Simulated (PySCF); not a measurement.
## Nd(HCOO)3 at several levels of theory

Computed with PySCF 2.14.0 (density fitting, no spin-orbit coupling) at the geometry relaxed with PBE0:

```xyz
13
Nd(HCOO)3 (singlet in the valence; each metal's 4f electrons, 3 of them, lie in its core potential, out of spins and levels)
Nd    0.0000    0.0000    0.0000
O     2.1313   -0.1450    1.0903
O     2.1313    0.1450   -1.0903
C     2.7458    0.0000    0.0000
H     3.8565    0.0000    0.0000
O    -0.9401    1.9183    1.0903
O    -1.1913    1.7733   -1.0903
C    -1.3729    2.3779    0.0000
H    -1.9283    3.3399    0.0000
O    -1.1913   -1.7733    1.0903
O    -0.9401   -1.9183   -1.0903
C    -1.3729   -2.3779    0.0000
H    -1.9283   -3.3399    0.0000
```

```tsv
level	basis	state	HOMO (eV)	gap (eV)	charge on Nd1 (e)	population of f-type functions on Nd1 (polarisation alone where 4f lies in the core)	dipole about the centre of mass (D)	largest force component (eV/Å)
PBE0	Nd lcecp-1-SVP with ECP49, O def2-SVP, C def2-SVP, H def2-SVP	singlet	-8.88	7.97	1.23	0.08	0.00	0.01
PBE	the same	singlet	-7.13	5.22	1.00	0.08	0.00	1.07
```

In the lcecp rows the 4f levels are missing from HOMO and gap, and the state counts the valence alone.

Charges are Mulliken's, which hang on the basis. The relaxation used the grid (50, 194), these runs (75, 302) or, all-electron (x2c bases, spin-free X2C Hamiltonian), (99, 590).

(1) What does M06-L with Nd lcecp-1-SVP with ECP49, O def2-SVP, C def2-SVP, H def2-SVP give here?

An lcecp potential fixes the number of 4f electrons, so in runs with it no electron can move into or out of that shell.

## Answers

(1) state singlet, HOMO (eV) -7.50, gap (eV) 5.92, charge on Nd1 (e) 1.41, population of f-type functions on Nd1 (polarisation alone where 4f lies in the core) 0.07, dipole about the centre of mass (D) 0.00, largest force component (eV/Å) 0.28. Time: 49 s on 4 threads of Intel(R) Xeon(R) Processor @ 2.50GHz (Skylake/Cascade Lake) (shared host), from an already converged density.
